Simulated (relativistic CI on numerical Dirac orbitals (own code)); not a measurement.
# Fm XXXI: sensitivity of the levels to the model

Base calculation: Dirac-Coulomb-Breit CI, KLI orbitals optimised for each configuration, model QED (radiative potential, 1s self-energy scaled to tabulated hydrogen-like ionisation energies), unscaled Slater integrals.

Configurations in the expansion (outside the closed core [Kr] 4d10 4f14): 5s2.5p6.5d2, 5s2.5p6.5d.5f, 5s2.5p5.5d3, 5s2.5p6.5d.6s, 5s2.5p6.5d.5g, 5s.5p6.5d3, 5s2.5p5.5d2.5f, 5s2.5p6.5d.6p, 5s2.5p6.5f.6s, 5s2.5p5.5d2.5g, 5s.5p6.5d2.5f, 5s2.5p6.5f2, 5s2.5p5.5f3, 5s2.5p6.6s2, 5s2.5p5.5f.6s2. Double excitations out of closed p, d and f shells are left out; levels of such configurations are missing from the list, as are those of other unlisted configurations, and high levels can miss mixing partners. These lack a partner that the ground configuration has and come out too high: 5s2.5p5.5d2.5g, 5s.5p6.5d2.5f.

Variants: (1) only the first 3 configurations; (2) non-relativistic limit. Shifts of the energy above 5s2.5p6.5d2 3F_2, in cm⁻¹, for the lowest level and the first level of each name with at least 55 % of one term (blank where a level changes its place among those of its configuration and J or its character, or is not in the variant):

```
            Level     Base    Δ(1)     Δ(2)
 5s2.5p6.5d2 3F_2        0       0        0
 5s2.5p6.5d2 3P_0    48870    +699   -20894
 5s2.5p6.5d2 3F_3   150536     -56  -150536
 5s2.5p6.5d2 3P_1   179792   +1479  -151815
 5s2.5p6.5d2 1G_4   180587   +1497         
 5s2.5p6.5d2 3F_4   319107    +823         
 5s2.5p6.5d2 1S_0   391996   -2163  -279874
5s2.5p5.5d3 3P°_1  1340731  -15776         
5s2.5p5.5d3 3I°_7  1344790  -12467  -363036
```

At this charge energies of transitions that change n are usually good to better than 1 %, and those within a shell (Δn = 0) to a few per cent. Terms inside the open d or f shell come out 10 to 20 % too wide with unscaled integrals.

Ionisation energy from the two ground configurations alone: base 908.993 eV. The NIST ASD value (theoretical) is 909 eV.

LS names give the leading component of a level, which can be under half, so a name can repeat, a term be missing and a line seem to break the LS rules.

Timing: 3 timed runs behind this took 0.23 to 2.8 s of wall time each, on one thread of Arm Neoverse N1 or Intel Xeon 6975P-C (Granite Rapids). The hosts were shared with other jobs, which can slow a run.
